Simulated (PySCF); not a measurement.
The aim was a calculation of C2H6N, charge -1, singlet, geometry from GFN2-xTB with CASSCF(4,6)/6-31G* (PySCF).

PySCF was given this input:
```python
from pyscf import gto, scf, mcscf
import numpy

mol = gto.M(
    atom='''
C     1.173794   -0.298885   -0.030648
C    -0.000619    0.690498   -0.119470
N    -1.281756   -0.073605    0.018756
H     2.131807    0.237138    0.010824
H     1.167587   -1.007128    0.848546
H     1.205745   -0.944680   -0.924685
H     0.048015    1.289231    0.846587
H    -1.253289   -0.753268    0.806942
H    -1.366625   -0.655738   -0.818802
''',
    basis='6-31g*',
    charge=-1,
    spin=0,
    verbose=4,
)

mf = scf.RHF(mol)
mf.kernel()
mc = mcscf.CASSCF(mf, 6, 5)
mc.fix_spin_(ss=0.0)
mc.kernel()
occ = numpy.linalg.eigvalsh(mc.fcisolver.make_rdm1(mc.ci, mc.ncas, mc.nelecas))[::-1]
ss = mc.fcisolver.spin_square(mc.ci, mc.ncas, mc.nelecas)[0]
print('natural occupations', occ.round(4), ' <S^2>', round(ss, 4))
```

The log (banner, timings and long lists left out):

```
initial guess = minao
damping factor = 0
level_shift factor = 0
DIIS = <class 'pyscf.scf.diis.CDIIS'>
diis_start_cycle = 1
diis_space = 8
diis_damp = 0
SCF conv_tol = 1e-09
SCF conv_tol_grad = None
SCF max_cycles = 50
direct_scf = True
direct_scf_tol = 1e-13
Set gradient conv threshold to 3.16228e-05
Initial guess from minao.
init E= -133.596270166428
  HOMO = -0.134454939667073  LUMO = 0.154001189625383  gap/eV = 7.84929
cycle= 1 E= -133.470456633719  delta_E= 0.126  |g|= 0.409  |ddm|= 2.55
  HOMO = 0.0638778617221325  LUMO = 0.429408805211561  gap/eV = 9.94660
cycle= 2 E= -133.516656987764  delta_E= -0.0462  |g|= 0.175  |ddm|= 0.736
  HOMO = -0.0108525222051337  LUMO = 0.424310732089719  gap/eV = 11.84140
cycle= 3 E= -133.524777936569  delta_E= -0.00812  |g|= 0.0425  |ddm|= 0.262
  HOMO = -0.008261592872016  LUMO = 0.428461872452807  gap/eV = 11.88385
cycle= 4 E= -133.525565555362  delta_E= -0.000788  |g|= 0.00986  |ddm|= 0.101
  HOMO = -0.0079529020654272  LUMO = 0.427755341334966  gap/eV = 11.85623
cycle= 5 E= -133.525626892033  delta_E= -6.13e-05  |g|= 0.00395  |ddm|= 0.0415
  HOMO = -0.00863171855601763  LUMO = 0.427771161844537  gap/eV = 11.87513
cycle= 6 E= -133.525637434358  delta_E= -1.05e-05  |g|= 0.00142  |ddm|= 0.0185
  HOMO = -0.00856408005287346  LUMO = 0.427810871244071  gap/eV = 11.87437
cycle= 7 E= -133.525639240428  delta_E= -1.81e-06  |g|= 0.000286  |ddm|= 0.00981
  HOMO = -0.00860155199897417  LUMO = 0.427806181686769  gap/eV = 11.87526
cycle= 8 E= -133.52563932771  delta_E= -8.73e-08  |g|= 6.83e-05  |ddm|= 0.00202
  HOMO = -0.00859866969969714  LUMO = 0.427807547849709  gap/eV = 11.87522
cycle= 9 E= -133.525639332601  delta_E= -4.89e-09  |g|= 1.88e-05  |ddm|= 0.000369
  HOMO = -0.00859706403822669  LUMO = 0.427807696008969  gap/eV = 11.87518
cycle= 10 E= -133.525639333028  delta_E= -4.27e-10  |g|= 3.73e-06  |ddm|= 0.000122
  HOMO = -0.00859711683429376  LUMO = 0.427807685168049  gap/eV = 11.87518
Extra cycle  E= -133.525639333039  delta_E= -1.14e-11  |g|= 1.77e-06  |ddm|= 1.28e-05
converged SCF energy = -133.525639333039
Traceback (most recent call last):
  File "input.py", line 26, in <module>
  File "site-packages/pyscf/mcscf/mc1step.py", line 870, in kernel
  File "site-packages/pyscf/mcscf/casci.py", line 875, in check_sanity
  File "site-packages/pyscf/mcscf/casci.py", line 825, in ncore
AssertionError
```

Question: What went wrong, and how is it mended?

Answer: The active electrons leave an odd number for the core. The run stops with an error: `AssertionError`. Mend: 4 active electrons.
```diff
 mf.kernel()
-mc = mcscf.CASSCF(mf, 6, 5)
+mc = mcscf.CASSCF(mf, 6, 4)
 mc.fix_spin_(ss=0.0)
```
The mended run converges to -133.58206 Eh.
